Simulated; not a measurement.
Removal energies from the dubnium ion Db5+, [Rn] 5f14, by Delta-SCF beside the eigenvalue of the level emptied. Method: scalar-relativistic Kohn-Sham, PBEsol, spin-polarised, spherical densities, finite nucleus; Fermi nuclear charge, rms radius of each element as measured or else 0.836 A^(1/3) + 0.57 fm; computed with a radial shooting solver on a logarithmic mesh with Libxc functionals. Open shells are filled with parallel spins first.

removed from          final configuration  Delta-SCF (eV)  -eigenvalue (eV)
5f                              [Rn] 5f13          86.911            76.842
6p                          [Hg] 5f14 6p5          96.533            89.022
6s            [Xe] 4f14 5d10 5f14 6s1 6p6          145.86            137.14
5d             [Xe] 4f14 5d9 5f14 6s2 6p6          245.84            234.71

Run times: 5 timed runs behind this took 0.36 s of wall time each, on one thread (processor not recorded).
